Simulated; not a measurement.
C6HNO5W⁻, that is W(NCH)(CO)5 with one electron more. Charge -1, multiplicity 2. Geometry r2SCAN-D4/def2-SVP, that of the neutral singlet; atoms count from 1.

```xyz
14

W    -0.058   -0.152   -0.275
N     0.335    0.876    1.581
C     0.548    1.430    2.579
H     0.745    1.944    3.507
C    -0.426   -1.115   -2.009
O    -0.638   -1.666   -3.003
C    -0.352    1.658   -1.230
O    -0.520    2.655   -1.783
C     0.231   -1.974    0.661
O     0.388   -2.999    1.161
C    -2.073   -0.235    0.186
O    -3.199   -0.293    0.422
C     1.952   -0.079   -0.755
O     3.067   -0.050   -1.042
```

In the def2 sets W takes a core potential; there is no spin–orbit coupling. The highest occupied level of the charge -1 doublet lies above zero (up to 1.18 eV). By energy differences its removal costs 0.36 eV (vertical, to the charge 0 singlet, at PBE0-D4/def2-TZVP); self-interaction error and the lack of diffuse functions both raise the level.

Q: Estimate the Mulliken populations from the PBE0/def2-TZVP orbitals of the program.

A: 
| atom | charge (e) | spin (α − β) | d electrons |
| --- | --- | --- | --- |
| W1 | -0.18 | 0.31 | 4.73 |
| N2 | 0.01 | -0.02 | – |
| C3 | -0.19 | -0.01 | – |
| H4 | 0.20 | 0.01 | – |
| C5 | 0.23 | -0.13 | – |
| O6 | -0.20 | -0.01 | – |
| C7 | -0.02 | 0.14 | – |
| O8 | -0.19 | 0.07 | – |
| C9 | -0.02 | 0.14 | – |
| O10 | -0.19 | 0.07 | – |
| C11 | -0.02 | 0.14 | – |
| O12 | -0.19 | 0.07 | – |
| C13 | -0.02 | 0.14 | – |
| O14 | -0.19 | 0.07 | – |
Mulliken values and Mayer orders depend strongly on the basis.

Q: Where does the spin sit?

A: Summed by element: W 0.31, N -0.02, C 0.43, H 0.01, O 0.26, of 1 unpaired in all. Largest on single atoms: W1 0.31, C11 0.14, C13 0.14.

Q: And the Mayer bond orders between bonded heavy atoms (over 0.3)?

A: W1–N2 0.46 (2.16 Å); W1–C5 1.12 (2.02 Å); W1–C7 1.13 (2.07 Å); W1–C9 1.13 (2.07 Å); W1–C11 1.13 (2.07 Å); W1–C13 1.13 (2.07 Å); N2–C3 2.76 (1.16 Å); C5–O6 2.15 (1.16 Å); C7–O8 2.14 (1.15 Å); C9–O10 2.14 (1.15 Å); C11–O12 2.14 (1.15 Å); C13–O14 2.14 (1.15 Å).
